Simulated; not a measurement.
Isolated molecules relaxed with PBE0-D4/def2-TZVP; ΔE leaves out vibrations. CCSD(T)/CBS is the MP2 limit (def2-TZVPP, def2-QZVPP) plus CCSD(T) − MP2 in def2-TZVPP, frozen cores. One conformer a species, not always the lowest.

`C[SiH](F)[SiH2]F` + `NC[SiH3]` → `F[SiH2]NC[SiH3]` + `C[SiH2]F`  (cleavage of the Si–Si bond)

| species | HF/def2-QZVPP energy (Eh) |
| --- | --- |
| `C[SiH](F)[SiH2]F` | -818.40200 |
| `NC[SiH3]` | -385.37362 |
| `F[SiH2]NC[SiH3]` | -774.49650 |
| `C[SiH2]F` | -429.31530 |

(1) Work out ΔE.

Largest T1 diagnostic among the species: 0.012.

## Answers

(1) ΔE = (-774.49650) + (-429.31530) − (-818.40200) − (-385.37362) = -0.03618 Eh = -22.7 kcal/mol. CCSD(T)/CBS gives -21.5 kcal/mol.

From PBE to PBE0 (25 % exact exchange), in def2-TZVPP and without D4, ΔE moves by −1.6 kcal/mol. The D4 term adds −1.1 kcal/mol with B3LYP and −0.6 kcal/mol with PBE0; it sums over pairs of atoms, weighted by their polarisabilities, and B3LYP, whose exchange is more repulsive, gets the larger term.

B3LYP here is the variant with VWN-RPA as its local correlation; programs differ in this.

Wall times of runs on species here (8 to 13 atoms): PBE0-D4/def2-TZVPP single point (4 runs), 1.9 to 2.9 s each; PBE0-D4/def2-TZVP vibrational analysis (3 runs), 59 s to 2.2 min each. They ran on 2 to 4 threads of various AMD EPYC, Arm Neoverse and Intel Xeon processors. The hosts were shared, and the program was a development build.
